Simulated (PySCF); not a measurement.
A run with a changed setting

The sound run of Eu(OCH3)2 (singlet in the valence; each metal's 4f electrons, 7 of them, lie in its core potential, out of spins and levels) uses PySCF 2.14.0, RKS PBE0, Eu lcecp-0-SVP with ECP53, O def2-SVP, C def2-SVP, H def2-SVP; non-relativistic Hamiltonian with scalar-relativistic core potentials where named; density fitting; no spin-orbit coupling, grid (50, 194), threshold 1e-8 and 55 cycles at the relaxed geometry:
```xyz
11

Eu    0.0000    0.0000    0.0000
O     0.0000    0.0000    2.2061
C     0.0000    0.0000    3.5775
H    -0.9953    0.2418    4.0142
H     0.2883   -0.9829    4.0142
H     0.7071    0.7411    4.0142
O     0.0000    0.0000   -2.2061
C     0.0000    0.0000   -3.5775
H    -0.9953   -0.2418   -4.0142
H     0.2883    0.9829   -4.0142
H     0.7071   -0.7411   -4.0142
```
This run, with dm0 from free metal ions and neutral atoms, differs:

```python
mol = gto.M(atom='''
Eu     0.00000    -0.00000     0.00000
O      0.00000    -0.00000     2.20611
C      0.00000    -0.00000     3.57748
H     -0.12013     0.02918     0.48448
H      0.28826    -0.98288     4.01417
H      0.70707     0.74108     4.01417
O     -0.00000     0.00000    -2.20611
C     -0.00000     0.00000    -3.57748
H     -0.99533    -0.24178    -4.01417
H      0.28827     0.98288    -4.01417
H      0.70706    -0.74109    -4.01417''',
    basis={'Eu': 'lcecp-0-SVP', 'O': 'def2-SVP', 'C': 'def2-SVP', 'H': 'def2-SVP'},
    ecp={'Eu': 'lcecp-0-SVP'},
    charge=0, spin=0)
mf = dft.RKS(mol, xc='PBE0')
mf.grids.atom_grid = (50, 194)  # f atoms: unpruned, at least (60, 302)
mf = mf.density_fit()  # fitting sets: Eu AutoAux, O def2-universal-JKFIT, C def2-universal-JKFIT, H def2-universal-JKFIT
mf.conv_tol = 1e-08; mf.max_cycle = 64
mf.kernel(dm0)
mf.nuc_grad_method().kernel()
```

Q: What was changed, and how did it end?

A: One atom was put far too close to the first. It converged in 15 cycles, 123.984 eV from the sound run, largest force component 560.13 eV/Å. The cycle limit differs too. These settings are unsound on purpose: the numbers aren't the compound's.
```
init E= -261.407434317795
cycle= 1 E= -253.456151339864  delta_E= 7.95  |g|= 2.05  |ddm|= 6.34
cycle= 2 E= -252.336005900971  delta_E= 1.12  |g|= 2.92  |ddm|= 5.15
cycle= 3 E= -254.523585062076  delta_E= -2.19  |g|= 0.544  |ddm|= 2.74
cycle= 4 E= -254.432815546082  delta_E= 0.0908  |g|= 0.764  |ddm|= 3.16
cycle= 5 E= -254.605551949817  delta_E= -0.173  |g|= 0.448  |ddm|= 0.75
...
cycle= 13 E= -254.709866738196  delta_E= -1.8e-06  |g|= 0.000451  |ddm|= 0.00556
cycle= 14 E= -254.709866826214  delta_E= -8.8e-08  |g|= 5.34e-05  |ddm|= 0.000904
cycle= 15 E= -254.709866828981  delta_E= -2.77e-09  |g|= 1.39e-05  |ddm|= 0.000289
Extra cycle  E= -254.709866827851  delta_E= 1.13e-09  |g|= 5.59e-05  |ddm|= 0.000138
converged SCF energy = -254.709866827851
```

Run from Python with OMP_NUM_THREADS=2; the lines above give its settings.
It took 5.6 s on 2 threads of Arm Neoverse V2 (shared host).

A frequency check found unstable modes (3, the lowest at -44 cm⁻¹), so the relaxed geometry is probably a saddle point. An lcecp potential fixes the number of 4f electrons, so in runs with it no electron can move into or out of that shell.
